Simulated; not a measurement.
Isomers of CH8AlNSi, relaxed with PBE0-D4/def2-TZVP; electronic energies, one conformer each and not always the lowest. Functionals use def2-TZVPP; CBS adds triple-zeta CCSD(T) − MP2 to the MP2 limit of def2-TZVPP and def2-QZVPP.

Order them by energy at frozen-core CCSD(T)/CBS, lowest first. (An estimate is asked.)
A. `N[CH]([AlH2])[SiH3]`
B. `C[SiH2][NH][AlH2]`
C. `C[SiH](N)[AlH2]`
D. `CN[SiH2][AlH2]`

B (0.0 kJ/mol), C (124.1 kJ/mol), D (209.7 kJ/mol), A (258.9 kJ/mol).

How do r2SCAN-D4, ωB97M-V, B2PLYP, PBE-D4 place them (kJ/mol, against `C[SiH2][NH][AlH2]`)? (An estimate is asked.)

The calculation gave: 
```json
{"isomer": "`N[CH]([AlH2])[SiH3]`", "r2SCAN-D4": "258.4", "ωB97M-V": "254.5", "B2PLYP": "262.3", "PBE-D4": "238.7"}
{"isomer": "`CN[SiH2][AlH2]`", "r2SCAN-D4": "207.9", "ωB97M-V": "213.5", "B2PLYP": "210.8", "PBE-D4": "186.1"}
{"isomer": "`C[SiH](N)[AlH2]`", "r2SCAN-D4": "122.2", "ωB97M-V": "127.7", "B2PLYP": "127.5", "PBE-D4": "104.8"}
```

Wall-clock times of runs on species here (12 atoms): PBE-D4/def2-TZVPP single point (4 runs), 2.5 to 3 s each; CCSD(T)/def2-TZVPP single point (4 runs), 1.7 to 1.8 min each. They ran on 4 threads of Arm Neoverse V1. The hosts were shared with other jobs. The program was a development build.
